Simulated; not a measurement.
The californium ion Cf41+, configuration [Kr] 4d10 4f11. All-electron calculation, scalar-relativistic Kohn-Sham, PBE, spin-polarised, spherical densities, finite nucleus; open shells are filled with parallel spins first (spin-orbit coupling, left out, can overturn this in heavy ions); Fermi nuclear charge, rms radius 5.84 fm (estimated from 0.836 A^(1/3) + 0.57 fm). Program: a radial shooting solver on a logarithmic mesh with Libxc functionals.

Unscreened Slater integrals over Kohn-Sham orbitals (hartree). They are taken over the spin-up orbitals.

integral,value
"F0(4f,4f)",3.0906
"F2(4f,4f)",1.6380
"F4(4f,4f)",1.0691
"F6(4f,4f)",0.78223
"F0(4f,4d)",2.9611
"F2(4f,4d)",1.4773
"F4(4f,4d)",0.95955
"G1(4f,4d)",1.5429
"G3(4f,4d)",1.0551
"G5(4f,4d)",0.77236
"F0(4f,4p)",2.9877
"F2(4f,4p)",1.5122
"G2(4f,4p)",1.2241
"G4(4f,4p)",0.89139
"F0(4d,4d)",2.8934
"F2(4d,4d)",1.4761
"F4(4d,4d)",1.0020
"F0(4d,4p)",2.9144
"F2(4d,4p)",1.4952
"G1(4d,4p)",1.8738
"G3(4d,4p)",1.1938
"F0(4p,4p)",2.9430
"F2(4p,4p)",1.5331

Derived for the open shells (J is the average intra-shell exchange parameter used in DFT+U). 4f: F4/F2 = 0.653, F6/F2 = 0.478, J = (286 F2 + 195 F4 + 250 F6)/6435 = 0.1356 hartree.

Timing: the run behind this took 0.21 s on one thread (processor not recorded).
